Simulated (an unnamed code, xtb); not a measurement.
One start, two levels: AlBF6, start arrangement: direct bond, ends staggered.

```xyz
8

Al    -0.3021    -0.6403    -0.6740
B      0.3314     0.7025     0.7395
F     -0.5785     0.1915    -2.2233
F     -1.8216    -1.4048    -0.1496
F      0.9295    -1.9039    -0.9084
F     -0.6442     1.7035     0.9251
F      0.5504     0.0436     1.9667
F      1.5351     1.3081     0.3240
```
Charge 0, spin multiplicity 1.

With GFN2-xTB as run in xtb 6.7.1 the first stationary point (saddle of order 2, 75i, 75i cm⁻¹; C3v, probably held by the symmetry of the start) lies 70.5 kcal/mol below the start; after following the imaginary mode down by a further 8.48 kcal/mol, the atoms rearrange to a network that is three-dimensional, 7 bonds (1 Al with 4 neighbours, 1 B with 3 neighbours, 5 F with 1 neighbour, 1 F with 2 neighbours); point group C1.

Q: What does PBE0-D3(BJ)/def2-TZVP, restricted in the unnamed code give from the same start?

A: A different structure: the first stationary point (no bound minimum reached, the pieces drift apart) lies 136.8 kcal/mol below the start; it ends as separated AlF3 + BF3 (closest contact F4···F6 9.5 Å), SMILES FB(F)F.[F][Al]([F])[F]; point group Cs.
Bond lengths (Å): Al1–F3 1.629, Al1–F4 1.629, Al1–F5 1.629, B2–F6 1.311, B2–F7 1.311, B2–F8 1.311; angles (°): F3–Al1–F4 120.0, F3–Al1–F5 120.0, F4–Al1–F5 120.0, F6–B2–F7 120.0, F6–B2–F8 120.0, F7–B2–F8 120.0; closest contact between the pieces: F4···F6 9.46. PBE0-D3(BJ): Another start of this set ends 19.1 kcal/mol lower at this level (three-dimensional, 8 bonds (1 Al with 4 neighbours, 1 B with 4 neighbours, 4 F with 1 neighbour, 2 F with 2 neighbours); C2v).
PBE0-D3(BJ): Distances between the pieces and their soft modes are only loosely converged. Bonds are judged by distance (1.2 times the sum of covalent radii, 1.32 for bridging hydrogen, 1.5 where pieces are held stiffly; atoms across a flat four-ring of two O, N, S or halogen bridges, and doubly bridged s-block atoms, are not joined).
